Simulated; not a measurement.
`CC(C)N[Si](Cl)(Cl)Cl` + `BN` → `BNC(C)C` + `N[Si](Cl)(Cl)Cl`  (substitution at a C–N bond)

Isolated molecules relaxed with PBE0-D4/def2-TZVP; ΔE leaves out vibrations. CCSD(T)/CBS is the MP2 limit (def2-TZVPP, def2-QZVPP) plus CCSD(T) − MP2 in def2-TZVPP, frozen cores. This one scheme is used for every species. DFT in def2-TZVPP. B3LYP here is the variant with VWN-RPA as its local correlation; programs differ in this. HSE06 is defined as in plane-wave codes. Each species was taken in one conformer, which may not be the lowest.

```csv
level,ΔE (kcal/mol),difference from CCSD(T)/CBS
LDA (SPW92),-1.1,-0.7
PBE-D4,-0.3,0.1
revPBE-D4,-0.1,0.3
BLYP-D4,0.3,0.7
B97M-V,-0.5,-0.1
PBE0-D4,-0.1,0.3
B3LYP-D4,0.4,0.8
r2SCANh-D4,-0.4,0.0
r2SCAN0-D4,-0.3,0.1
HSE06-D4,-0.1,0.3
BHLYP-D4,0.5,0.9
CAM-B3LYP-D4,0.1,0.5
ωB97X-V,0.0,0.4
ωB97M-V,0.0,0.4
PBE-QIDH,-0.6,-0.2
PBE,-1.6,-1.2
revPBE,-1.9,-1.5
BLYP,-1.9,-1.5
PBE0,-1.4,-1.0
B3LYP,-1.6,-1.2
r2SCANh,-1.0,-0.6
r2SCAN0,-1.0,-0.6
HSE06,-1.4,-1.0
LC-ωPBE,-1.1,-0.7
RPA@PBE/def2-TZVPP,0.0,0.4
HF/def2-SVP,0.4,0.8
MP2/def2-SVP,1.0,1.4
CCSD/def2-SVP,0.9,1.3
CCSD(T)/def2-SVP,1.0,1.4
HF/def2-TZVPP,-1.0,-0.6
MP2/def2-TZVPP,0.1,0.5
SCS-MP2/def2-TZVPP,-0.2,0.2
CCSD/def2-TZVPP,-0.4,0.0
CCSD(T)/def2-TZVPP,-0.2,0.2
HF/def2-QZVPP,-1.1,-0.7
MP2/def2-QZVPP,-0.1,0.3
SCS-MP2/def2-QZVPP,-0.3,0.1
HF/CBS(def2),-1.1,-0.7
MP2/CBS(def2),-0.1,0.3
CCSD/CBS(def2),-0.6,-0.2
CCSD(T)/CBS,-0.4,0
```

Largest T1 diagnostic among the species: 0.012.

Leaving LDA and LC-ωPBE aside and taking each functional with its dispersion term where it has one, the values, not all of them listed here, spread over 1.5 kcal/mol, from B2PLYP to BHLYP-D4. In def2-TZVPP, CCSD(T) changes the Hartree–Fock value by +0.8 kcal/mol (the triples alone add +0.2 kcal/mol) and MP2 changes it by +1.1 kcal/mol.

CCSD(T)/CBS has its own doubt, a few kJ/mol and more with outer-core shells, so smaller differences from it don't rank the levels.

Wall times of runs on species here (6 to 16 atoms): HSE06-D4/def2-TZVPP single point, 0.65 s on 2 threads; PBE0-D4/def2-TZVPP single point (4 runs), 0.65 to 2.9 s each on 2 to 4 threads, plus one NVIDIA H100 GPU for one of the runs; wB97X-V/def2-TZVPP single point (4 runs), 1.8 to 7.5 s each on 2 to 4 threads, plus one NVIDIA H100 GPU for one of the runs; PBE0-D4/def2-TZVP vibrational analysis (4 runs), 9 s to 2.9 min each on 2 to 4 threads, plus one NVIDIA H100 GPU for one of the runs. They ran on AMD EPYC 7R13 or Arm Neoverse V2 (where recorded). Some hosts and some GPUs were shared, so the times are rough. The program was a development build.
